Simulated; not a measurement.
`C#[C][AlH][GeH3]` + `O=CO` → `O=C[O][GeH3]` + `C#[C][AlH2]`  (cleavage of the Ge–Al bond)

Gas-phase electronic energies from the program, PBE0-D4/def2-TZVP geometries. CCSD(T)/CBS is the MP2 limit (def2-TZVPP, def2-QZVPP) plus CCSD(T) − MP2 in def2-TZVPP, frozen cores. This one scheme is used for every species. For Ge outer-core shells are correlated without core-valence functions, which leaves a few kJ/mol of doubt a bond. Scalar relativity is left out up to krypton. Each species was taken in one conformer, which may not be the lowest.

```csv
species,SCS-MP2/def2-QZVPP energy (Eh)
`C#[C][AlH][GeH3]`,-2396.85294
`O=CO`,-189.52426
`O=C[O][GeH3]`,-2266.58620
`C#[C][AlH2]`,-319.79631
```

Work out ΔE.

ΔE = (-2266.58620) + (-319.79631) − (-2396.85294) − (-189.52426) = -0.00531 Eh = -0.14 eV. CCSD(T)/CBS gives -0.02 eV.

Largest T1 diagnostic among the species: 0.016.

At CCSD(T), def2-SVP lies −0.07 eV from the extrapolated value and def2-TZVPP −0.03 eV. In def2-TZVPP, CCSD(T) changes the Hartree–Fock value by +0.14 eV (the triples alone add +0.00 eV) and MP2 changes it by +0.10 eV.

Wall-clock times of runs on species here (5 to 9 atoms): PBE0-D4/def2-TZVPP single point (4 runs), 1.2 to 4.5 s each; CCSD(T)/def2-QZVPP single point, 8 min. They ran on 2 threads of various AMD EPYC, Arm Neoverse and Intel Xeon processors (where recorded). Some hosts were shared, so the times are rough. The program was a development build.
